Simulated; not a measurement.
`CBC[SeH]` + H₂O → `OC[SeH]` + `BC`  (formal hydrolysis of a C–B bond)

Gas-phase electronic energies from the program, PBE0-D4/def2-TZVP geometries. CBS: MP2 limit from def2 TZ/QZ plus the TZ coupled-cluster correction, frozen cores. This one scheme is used for every species. DFT in def2-TZVPP. B3LYP here is the variant with VWN-RPA as its local correlation; programs differ in this. For Se outer-core shells are correlated without core-valence functions, which leaves a few kJ/mol of doubt a bond. Scalar relativity is left out up to krypton. Each species was taken in one conformer, which may not be the lowest. Close contacts that the SMILES don't draw, and that count in the energies: Se···B 2.35 Å in `CBC[SeH]`.

```csv
level,ΔE (kJ/mol)
r2SCAN-D4,120.0
B3LYP-D4,110.3
PBE0,118.3
RPA@PBE/def2-TZVPP,118.3
```

Question: What does CCSD(T)/CBS give? (An estimate is asked.)

Answer: Computed: +126.9 kJ/mol. The listed levels differ from it by -6.9, -16.6, -8.6, -8.6 kJ/mol.

Largest T1 diagnostic among the species: 0.010.

In def2-TZVPP, CCSD(T) changes the Hartree–Fock value by +42.5 kJ/mol (the triples alone add +5.5 kJ/mol) and MP2 changes it by +53.9 kJ/mol. At CCSD(T), def2-SVP lies −18.1 kJ/mol from the extrapolated value and def2-TZVPP −2.6 kJ/mol.

CCSD(T)/CBS has its own doubt, a few kJ/mol and more with outer-core shells, so smaller differences from it don't rank the levels.

Wall-clock times of runs on species here (3 to 11 atoms): CCSD(T)/def2-SVP single point (4 runs), 0.15 to 5.5 s each; B3LYP-D4/def2-TZVPP single point (4 runs), 0.25 to 3.9 s each; PBE0-D4/def2-TZVP relaxation (4 runs), 0.8 to 25 s each; PBE0-D4/def2-TZVP vibrational analysis (4 runs), 0.8 s to 2 min each. They ran on 2 to 4 threads of Arm Neoverse V2 (where recorded). Some hosts were shared with other jobs. The program was a development build.
